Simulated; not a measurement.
Values are calculated unless marked as measured or tabulated.
Question: Ionisation ladder of neptunium, from Np to Np2+. Each ion is in the ground configuration listed by NIST, and IE = E(next ion) - E(this ion). Level of theory: Dirac Kohn-Sham, LDA (Slater exchange, Perdew-Wang correlation), spin-unpolarised, spherical densities, finite nucleus; open shells fill j = l - 1/2 first; Fermi nuclear charge, rms radius 5.7436 fm (a radial shooting solver on a logarithmic mesh with Libxc functionals).

species     configuration  IE, Delta-SCF (eV)  <r> HOMO (bohr)
Np       [Rn] 5f4 6d1 7s2                   ?             3.13
Np+      [Rn] 5f4 6d1 7s1              10.494             2.85
Np2+             [Rn] 5f5              20.879             1.45

Estimate the withheld Delta-SCF values.

Answer: Np: 6.961 eV (NIST 6.266).

Beside tabulated values, note that spin-unpolarised runs miss the spin-polarisation part of the exchange energy of open shells.

Timing: 4 timed runs behind this needed 0.29 to 9.8 s of wall time each, on one thread (processor not recorded).
